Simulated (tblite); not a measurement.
Compound: C₃H₁₃FOSi₃.
Atom-mapped SMILES: `[CH3:1][O:2][C@@H:3]([F:4])[SiH2:5][SiH2:6][CH2:7][SiH3:8]` (hydrogens: H9, H10, H11 on C1; H12 on C3; H13, H14 on Si5; H15, H16 on Si6; H17, H18 on C7; H19, H20, H21 on Si8)

A start from a force field or distance geometry was refined with tblite 0.8.0, GFN2-xTB geometry optimisation, gas phase. Values at the start:

| coordinate | start |
| --- | --- |
| C1–O2 | 1.405 Å |
| C1–H9 | 1.095 Å |
| O2–C3 | 1.434 Å |
| C3–F4 | 1.372 Å |
| C3–Si5 | 1.854 Å |
| C3–H12 | 1.104 Å |
| Si5–Si6 | 2.299 Å |
| Si5–H13 | 1.493 Å |
| Si5–H14 | 1.503 Å |
| Si6–C7 | 1.851 Å |
| Si6–H15 | 1.490 Å |
| Si6–H16 | 1.493 Å |
| C7–Si8 | 1.843 Å |
| C7–H17 | 1.101 Å |
| C7–H18 | 1.090 Å |
| Si8–H19 | 1.481 Å |
| C1–O2–C3 | 112.6° |
| O2–C3–F4 | 106.5° |
| O2–C3–Si5 | 117.2° |
| C3–Si5–Si6 | 107.5° |
| F4–C3–Si5 | 108.8° |
| Si5–Si6–C7 | 113.6° |
| Si6–C7–Si8 | 108.9° |
| C1–O2–C3–F4 | 56° |
| O2–C3–Si5–Si6 | -59° |
| C3–Si5–Si6–C7 | -47° |
| Si5–Si6–C7–Si8 | -73° |

**Question.** How do these coordinates change at the GFN2-xTB level?

**Answer.** 
```
    coordinate  GFN2-xTB (Å or °)  change
        C3–Si5              1.928  +0.074
        C7–Si8              1.902  +0.059
         O2–C3              1.377  -0.057
        Si6–C7              1.904  +0.053
       Si5–H14              1.469  -0.034
         C3–F4              1.399  +0.027
       Si5–H13              1.471  -0.022
       Si6–H16              1.475  -0.018
       Si6–H15              1.473  -0.017
       Si5–Si6              2.314  +0.015
       Si8–H19              1.467  -0.014
         C1–O2              1.415  +0.010
        C7–H17              1.091  -0.010
        C3–H12              1.102  -0.002
         C1–H9              1.096  +0.001
        C7–H18              1.090   0.000
     O2–C3–Si5              104.5   -12.7
    Si6–C7–Si8              116.2    +7.3
      C1–O2–C3              115.6    +3.0
      O2–C3–F4              109.4    +2.9
    C3–Si5–Si6              105.0    -2.5
     F4–C3–Si5              110.3    +1.5
    Si5–Si6–C7              112.2    -1.4
 O2–C3–Si5–Si6                -40     +19
Si5–Si6–C7–Si8                -62     +11
   C1–O2–C3–F4                 67     +11
 C3–Si5–Si6–C7                -50      -3
```

The energy falls by 0.462 eV over 148 L-BFGS steps, the largest force on an atom goes from 2.42 to 0.009 eV/Å, and the atoms move by 0.309 Å rms after alignment. The bond that changes most is C3–Si5 (sp3 C–F carbon to SiH2 silicon), which lengthens by 0.074 Å. Bonds longer at the end by more than 0.005 Å: 7 of 20; shorter: 10. Among the dihedrals that turn most is O2–C3–Si5–H13, from 62° to 83°. Rotational constants go from 1671, 651.2, 585.3 to 1430, 706.6, 638.9 MHz.

Its GFN2-xTB frequencies are all real (lowest 19 cm⁻¹). One conformer, not necessarily the lowest. 3 starts were optimised and ended at 0.00, 1.68 and 1.99 kcal/mol (GFN2-xTB); the lowest of these is shown.

The numbers are calculated, not measured.

Wall time of the runs with 21 atoms in the input: GFN2-xTB harmonic vibrations run, 1.8 s; GFN2-xTB geometry optimisation, 2.3 s. They ran on one thread of Arm Neoverse N1. Each time covers all that its run computed. The hosts were shared, so the times are rough.
